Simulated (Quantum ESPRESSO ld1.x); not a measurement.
Values are calculated unless marked as measured or tabulated.
Q: All-electron atom: the americium ion Am12+ in [Hg] 5f1 6p2. Level of theory: Dirac Kohn-Sham, LDA (Slater exchange, Perdew-Zunger correlation), spin-unpolarised, spherical densities, point nucleus; open shells fill j = l - 1/2 first (ld1.x of Quantum ESPRESSO 7.5). Some entries of the table are withheld. Estimate them.

orbital  occ.  eigenvalue (hartree)  r(max) (bohr)
1s1/2       2              -4610.16            (1)
2s1/2       2              -877.693        0.04618
2p1/2       2              -847.367        0.03266
2p3/2       4              -682.212        0.04200
3s1/2       2              -229.428         0.1306
3p1/2       2              -215.668         0.1207
3p3/2       4              -177.289         0.1392
3d3/2       4              -155.809         0.1067
3d5/2       6              -148.168         0.1115
4s1/2       2              -65.0129         0.2900
4p1/2       2              -58.7669         0.2857
4p3/2       4              -48.5708         0.3213
4d3/2       4              -38.7214         0.3083
4d5/2       6              -36.8662         0.3184
4f5/2       6              -23.8997         0.2681
4f7/2       8              -23.4014         0.2725
5s1/2       2              -20.2503         0.5954
5p1/2       2              -17.7429         0.6100
5p3/2       4              -15.1504         0.6809
5d3/2       4              -11.4404         0.7249
5d5/2       6              -11.0347         0.7467
6s1/2       2                   (2)            (3)
6p1/2       2              -7.32225          1.251
5f5/2       1                   (4)         0.8667
5f7/2       0                   (5)         0.8786
6p3/2       0              -6.62311          1.380

A: 
(1) 1s1/2 r(max) (bohr): 0.007645
(2) 6s1/2 eigenvalue (hartree): -8.23436
(3) 6s1/2 r(max) (bohr): 1.184
(4) 5f5/2 eigenvalue (hartree): -6.84053
(5) 5f7/2 eigenvalue (hartree): -6.76672

Timing: the run behind this took 0.81 s of wall time on one thread (processor not recorded).
